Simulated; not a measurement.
The numbers below are computed, except where a source is named.
Species: Db8+. Configuration: [Rn] 5f11 (the NIST ground configuration). Code: a radial shooting solver on a logarithmic mesh with Libxc functionals. Model: scalar-relativistic Kohn-Sham, SCAN, spin-unpolarised, spherical densities, finite nucleus; meta-GGA in the generalised Kohn-Sham scheme; Fermi nuclear charge, rms radius 5.96 fm (estimated from 0.836 A^(1/3) + 0.57 fm).

Local quantities along the radius. ELF = 1/(1 + alpha^2) is the electron localisation function; alpha = (tau - tau_W)/tau_unif compares the Pauli kinetic energy density with that of the uniform gas. tau is taken from the large components.

```
   r/bohr * ELF (the largest magnitude, 1, reaches the edge; | marks zero)
0.0006368 |                                                      *
0.0008493 |                                                      *
 0.001124 |                                                      *
 0.001499 |                                                      *
 0.001999 |                                                      *
 0.002666 |                                                      *
 0.003556 |                                                      *
 0.004705 |                                                     *
 0.006275 |                                                   *
  0.00837 |                                            *
  0.01116 |                            *
  0.01489 |                  *
  0.01986 |                       *
  0.02628 |                                    *
  0.03505 |                                        *
  0.04674 |                             *
  0.06234 |                  *
  0.08315 |                              *
     0.11 |                                     *
   0.1467 |                     *
   0.1957 |                        *
    0.261 |                                      *
   0.3482 |                       *
   0.4606 |                    *
   0.6144 |                                  *
   0.8195 |                          *
    1.093 |                          *
    1.458 |                              *
    1.929 |                *
    2.572 |*
    3.431 *
```

On this mesh the ELF has minima near r = 0.015, 0.062, 0.17, 0.40, 0.95 bohr, which separate the shells, and maxima near 0.035 (0.75), 0.11 (0.69), 0.26 (0.71), 0.61 (0.64), 1.5 (0.56).

Self-consistent cycle (total energy in hartree, residual of the potential): 1: -39336.79905, 5e+01; 2: -39413.57660, 2e+01; 3: -39437.16402, 2e+00; 4: -39437.39151, 2e+00; 5: -39437.42370, 2e-01; 6: -39437.47383, 3e-02; 7: -39437.48347, 7e-03; 8: -39437.48435, 7e-04; 9: -39437.48427, 8e-05; 10: -39437.48427, 3e-05; 11: -39437.48427, 4e-06.

Run time: the calculation behind this took 0.15 s (wall time) on one thread (processor not recorded).
